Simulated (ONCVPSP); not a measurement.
How hard is this thorium ONCV potential?

```json
{
 "Element": "Th",
 "Generator": "ONCVPSP 4.0.1",
 "Type": "optimised norm-conserving Vanderbilt (ONCV)",
 "Functional": "revPBE",
 "Relativity": "fully relativistic",
 "Frozen core": "[Xe] 4f14",
 "Valence charge": "22",
 "Reference configuration": "5d10 6s2 6p6 6d2 7s1 7p1",
 "Partial waves": "6s+7s: rc 2.40 bohr, ncon 3, nbas 7, qcut 6 1/bohr, 2 projectors; 6p+7p: rc 3.10 bohr, ncon 4, nbas 7, qcut 4.7 1/bohr, 2 projectors; 5d+6d: rc 1.80 bohr, ncon 3, nbas 8, qcut 7.2 1/bohr, 2 projectors; f scattering state at 0.14 Ha: rc 2.55 bohr, ncon 5, nbas 10, qcut 4.8 1/bohr, 1 projector",
 "Local potential": "polynomial inside 1.25 bohr (lpopt 3, dvloc0 0 Ha)",
 "Core correction": "Teter function, fcfact 3, rcfact 1.35"
}
```

Open shells are filled in proportion to 2j + 1.

In the f channel the program set the typed energies aside and used -0.170 Ha (j = l + 1/2; the other j can differ).

Problem. For each optimised wave give the share of its norm inside rc, the residual kinetic energy above qcut (Ha) and the cutoffs (Ha) for errors of 10, 1, 0.1 and 0.01 mHa per electron.

Solution.

| wave | norm inside rc | residual KE | 10 mHa | 1 mHa | 0.1 mHa | 0.01 mHa |
| --- | --- | --- | --- | --- | --- | --- |
| 6s | 0.949 | 1.4e-07 | 8.7 | 11.3 | 13.4 | 15.1 |
| 7s | 0.084 | 5.9e-08 | 7.2 | 10.4 | 12.8 | 14.7 |
| 6p j=3/2 | 0.948 | 9.2e-08 | 3.0 | 4.0 | 6.5 | 8.5 |
| 7p j=3/2 | 0.053 | 2.3e-07 | 2.2 | 3.4 | 6.3 | 8.6 |
| 6p j=1/2 | 0.980 | 1.9e-08 | 4.3 | 5.6 | 6.8 | 8.0 |
| 7p j=1/2 | 0.096 | 3.0e-07 | 3.1 | 4.5 | 5.5 | 7.3 |
| 5d j=5/2 | 0.985 | 2.0e-04 | 20.5 | 23.6 | 36.6 | 110.7 |
| 6d j=5/2 | 0.107 | 2.6e-04 | 19.3 | 23.5 | 33.9 | 97.3 |
| 5d j=3/2 | 0.989 | 2.4e-04 | 20.8 | 23.8 | 43.7 | 123.7 |
| 6d j=3/2 | 0.129 | 3.9e-04 | 20.0 | 24.3 | 45.5 | 103.1 |
| f projector 1 j=7/2 | 0.889 | 2.4e-02 | 17.7 | 59.4 | 67.0 | 77.4 |
| f projector 1 j=5/2 | 0.901 | 2.6e-02 | 18.7 | 59.9 | 67.2 | 78.4 |

The occupied waves need 24 Ha and 46 Ha for 1 and 0.1 mHa. Note: ghosts flagged at negative energy: s at -103.5 eV (a further GHOST(-) flag falls on a real empty level of the atom); GHOST(+) flagged for p3/2 at 1.61 eV, p1/2 at 27.6 eV, f7/2 at 75.4 eV, f5/2 at 77.9 eV. A true bound ghost makes a file unfit for plane-wave use.

Time and hardware: the ONCVPSP run behind this took 10 s of wall time on one thread (processor not recorded).
